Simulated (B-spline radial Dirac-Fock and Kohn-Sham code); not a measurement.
Subshell cross sections of Bh⁺, photon energy Al Kα (taken as 1486.9 eV)

System: the Bh⁺ ion, configuration [Rn] 5f14 6d4 7s2 (predicted ground configuration).

Method: a relativistic central-field model (Hartree-Slater potential of the initial state, Latter tail, multipole expansion of the photon field, Dirac-Fock thresholds). Computed with a B-spline atomic structure program. The asymmetry parameter β is from the dipole term alone. Kinetic energies are from the vacuum level. Open shells are spread statistically over j, without multiplet splitting.

The last column is dσ/dΩ = σ/(4π) · [1 − (β/2) P₂(cos θ)] at θ = 90° from the beam of unpolarised light.

| subshell | electrons | binding (eV) | kinetic (eV) | σ (kb) | β | dσ/dΩ (kb/sr) |
| --- | --- | --- | --- | --- | --- | --- |
| N4 (4d3/2) | 4 | 1406.5 | 80.41 | 171 | -0.04 | 13.4 |
| N5 (4d5/2) | 6 | 1311.3 | 175.6 | 294 | -0.06 | 23.1 |
| N6 (4f5/2) | 6 | 842.3 | 644.6 | 636 | 0.58 | 58.0 |
| N7 (4f7/2) | 8 | 815.6 | 671.3 | 818 | 0.64 | 75.5 |
| O1 (5s) | 2 | 648.5 | 838.4 | 12.0 | 0.69 | 1.12 |
| O2 (5p1/2) | 2 | 548.0 | 938.9 | 7.71 | 0.39 | 0.674 |
| O3 (5p3/2) | 4 | 396.2 | 1090.7 | 48.0 | 0.80 | 4.58 |
| O4 (5d3/2) | 4 | 248.6 | 1238.3 | 52.7 | 0.63 | 4.85 |
| O5 (5d5/2) | 6 | 226.2 | 1260.7 | 81.2 | 1.12 | 8.27 |
| O6 (5f5/2) | 6 | 54.37 | 1432.5 | 75.0 | 0.99 | 7.45 |
| O7 (5f7/2) | 8 | 50.38 | 1436.5 | 94.7 | 1.03 | 9.47 |
| P1 (6s) | 2 | 118.8 | 1368.1 | 3.15 | 0.91 | 0.308 |
| P2 (6p1/2) | 2 | 83.26 | 1403.6 | 1.91 | 0.75 | 0.180 |
| P3 (6p3/2) | 4 | 54.39 | 1432.5 | 8.69 | 0.96 | 0.857 |
| P4 (6d3/2) | 1.6 | 17.51 | 1469.4 | 2.13 | 0.76 | 0.202 |
| P5 (6d5/2) | 2.4 | 15.98 | 1470.9 | 3.03 | 1.22 | 0.314 |
| Q1 (7s) | 2 | 16.69 | 1470.2 | 0.443 | 0.95 | 0.0436 |

Branching ratios of the spin-orbit partners (statistical value in brackets): 4d 1.73 (1.50), 4f 1.29 (1.33), 5p 6.22 (2.00), 5d 1.54 (1.50), 5f 1.26 (1.33), 6p 4.55 (2.00), 6d 1.42 (1.50).
